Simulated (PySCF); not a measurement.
These are PBE-D3(BJ)/def2-TZVP // B3LYP-D3(BJ)/def2-TZVP run with PySCF 2.14.0 values and carry that method's errors. All species are isolated molecules in the gas phase. One relaxed conformer stands for a flexible species; it need not be the lowest. Delta-SCF ions had no search for a lower state. Excitations are Tamm–Dancoff values on a coarser integration grid. The basis has no diffuse functions, so Rydberg states are missing or too high.

Reference species (SMILES): `C1C(C)(C=1)C` (neutral, multiplicity 1).

```
Property                                  Result
--------------------------------------  --------
T1 excitation (TDA)                      4.21 eV
HOMO                                    -6.07 eV
vertical ionisation energy (Delta-SCF)   9.24 eV
```

Changed species: `C=C/C=C/C` (C–C–C–C torsion 180°).

### Question
What does the change do to the T1 excitation (TDA), HOMO and vertical ionisation energy (Delta-SCF)?

### Answer
the T1 excitation (TDA) falls by 1.01 eV, to 3.20 eV; the HOMO rises by 0.57 eV, to -5.50 eV; the vertical ionisation energy (Delta-SCF) falls by 0.86 eV, to 8.38 eV.
